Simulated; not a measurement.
Lr3+, configuration [Rn] 5f14.

Method: non-relativistic Kohn-Sham, LDA (Slater exchange, Perdew-Wang correlation), spin-polarised, spherical densities, point nucleus; relativity is left out, which matters for an element this heavy; computed with a radial shooting solver on a logarithmic mesh with Libxc functionals.

Energy parts (eV):
part                       energy
total                  -912945.80
kinetic                 912722.87
electron-nucleus      -2164771.51
Hartree                 353056.55
exchange-correlation    -13953.71

Orbitals (lengths in bohr, moments of r in powers of bohr):
\begin{tabular}{lrrrr}
orbital & occ. & eigenvalue (eV) & <1/r> & <r> \\ \hline
1s & 2 & -126965.8 & 102.4 & 0.01468 \\
2s & 2 & -22547.21 & 24.40 & 0.06116 \\
2p & 6 & -21903.75 & 24.46 & 0.05149 \\
3s & 2 & -5906.665 & 9.706 & 0.1509 \\
3p & 6 & -5582.658 & 9.681 & 0.1427 \\
3d & 10 & -4975.167 & 9.647 & 0.1231 \\
4s & 2 & -1589.905 & 4.495 & 0.3159 \\
4p & 6 & -1434.138 & 4.427 & 0.3135 \\
4d & 10 & -1141.456 & 4.295 & 0.3059 \\
4f & 14 & -730.6945 & 4.098 & 0.2859 \\
5s & 2 & -367.3832 & 2.162 & 0.6327 \\
5p & 6 & -302.6484 & 2.075 & 0.6531 \\
5d & 10 & -186.8312 & 1.879 & 0.7070 \\
5f & 14 & -47.3823 & 1.429 & 0.9192 \\
6s & 2 & -69.2618 & 0.9002 & 1.430 \\
6p & 6 & -51.1437 & 0.8008 & 1.594 \\
\end{tabular}

The highest occupied level is 5f at -47.382 eV. Virial ratio -V/T = 2.00024. Summed over all electrons, <r^2> = 48.88 bohr^2, which gives a Langevin (diamagnetic) susceptibility term of -38.7 x 10^-6 cm^3/mol. The density falls to 0.001 e/bohr^3 at r = 3.29 bohr. The electron density at the nucleus is 7.907e+05 e/bohr^3.

The run behind this took 0.48 s of wall time on one thread (processor not recorded).
